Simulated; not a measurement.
Results of a calculation; reference values are marked as such.
Q: Db88+, configuration [Ne] 3s2 3p5. Code: a radial shooting solver on a logarithmic mesh with Libxc functionals. Model: scalar-relativistic Kohn-Sham, r2SCAN, spin-polarised, spherical densities, finite nucleus; open shells are filled with parallel spins first (spin-orbit coupling, left out, can overturn this in heavy ions); meta-GGA in the generalised Kohn-Sham scheme; Fermi nuclear charge, rms radius 5.96 fm (estimated from 0.836 A^(1/3) + 0.57 fm). Some entries of the table are withheld. Estimate them.

orbital,occ.,eigenvalue (eV),r(max) (bohr),<r^2> (bohr^2)
1s up,1,-170499.9,0.006211,0.0001755
1s down,1,-170490.9,0.006211,0.0001755
2s up,1,-40419.49,0.03865,0.002534
2s down,1,-40416.07,0.03866,0.002534
2p up,3,-33507.16,0.03456,0.002455
2p down,3,-33500.73,0.03457,0.002455
3s up,1,-15897.02,0.1077,(1)
3s down,1,-15876.88,0.1077,(2)
3p up,3,-13934.14,0.1124,0.01646
3p down,2,-13914.15,0.1124,0.01647

A: 
(1) 3s up <r^2> (bohr^2): 0.01497
(2) 3s down <r^2> (bohr^2): 0.01497

The run behind this needed 0.07 s of wall time on one thread (processor not recorded).
